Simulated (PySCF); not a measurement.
**[Nd(Cp)]2+: one run**

[Nd(Cp)]2+ (singlet in the valence; each metal's 4f electrons, 3 of them, lie in its core potential, out of spins and levels). PySCF 2.14.0, RKS B3LYP, Nd lcecp-1-SVP with ECP49, C def2-SVP, H def2-SVP; non-relativistic Hamiltonian with scalar-relativistic core potentials where named; density fitting; no spin-orbit coupling. Purpose: level B3LYP.

```python
mol = gto.M(atom='''
Nd     0.00000     0.00000    -0.67197
C      1.20987    -0.00000     1.60471
C      0.37388     1.15066     1.60471
C     -0.97881     0.71115     1.60471
C     -0.97881    -0.71114     1.60471
C      0.37387    -1.15066     1.60471
H      2.30423    -0.00001     1.65114
H      0.71205     2.19145     1.65114
H     -1.86415     1.35440     1.65114
H     -1.86416    -1.35438     1.65114
H      0.71204    -2.19145     1.65114''',
    basis={'Nd': 'lcecp-1-SVP', 'C': 'def2-SVP', 'H': 'def2-SVP'},
    ecp={'Nd': 'lcecp-1-SVP'},
    charge=2, spin=0)
mf = dft.RKS(mol, xc='B3LYP')
mf.grids.atom_grid = (75, 302)  # f atoms: unpruned, at least (60, 302)
mf = mf.density_fit()  # fitting sets: Nd AutoAux, C def2-universal-JKFIT, H def2-universal-JKFIT
mf.conv_tol = 1e-08; mf.max_cycle = 55
mf.kernel(dm0)  # dm0: converged density of the relaxed state
mf.nuc_grad_method().kernel()
```

Run from Python with OMP_NUM_THREADS=2; the lines above give its settings. Where DIIS fails, smearing, a level shift and second-order steps follow.
It took 9.2 s on 2 threads of Arm Neoverse V1, on a shared host, from an already converged density.

(1) Where do the frontier levels lie, over both spins?

(2) What are the Mulliken charges and spins?

(3) What forces act on the atoms (eV/Å)?

The geometry was relaxed with PBE0 (Nd lcecp-1-SVP with ECP49, C def2-SVP, H def2-SVP).

An lcecp potential fixes the number of 4f electrons, so in runs with it no electron can move into or out of that shell.

Results:

(1) HOMO -16.76 eV, LUMO -12.55 eV. The 4f levels lie in the core potential and are missing.

(2) 
```csv
atom,charge (e),spin (e)
Nd1,1.436,0.000
C2,-0.016,0.000
C3,-0.016,0.000
C4,-0.016,0.000
C5,-0.016,0.000
C6,-0.016,0.000
H7,0.129,0.000
H8,0.129,0.000
H9,0.129,0.000
H10,0.129,0.000
H11,0.129,0.000
```
The spin of the 4f electrons in the core isn't counted.

(3) 
```
Nd   0.00  0.00 -0.58
C    0.27  0.00  0.12
C    0.08  0.26  0.12
C   -0.22  0.16  0.12
C   -0.22 -0.16  0.12
C    0.08 -0.26  0.12
H   -0.01  0.00  0.00
H    0.00 -0.01  0.00
H    0.01 -0.01  0.00
H    0.01  0.01  0.00
H    0.00  0.01  0.00
```
Forces carry noise of the integration grid, about 0.01 to 0.03 eV/Å.
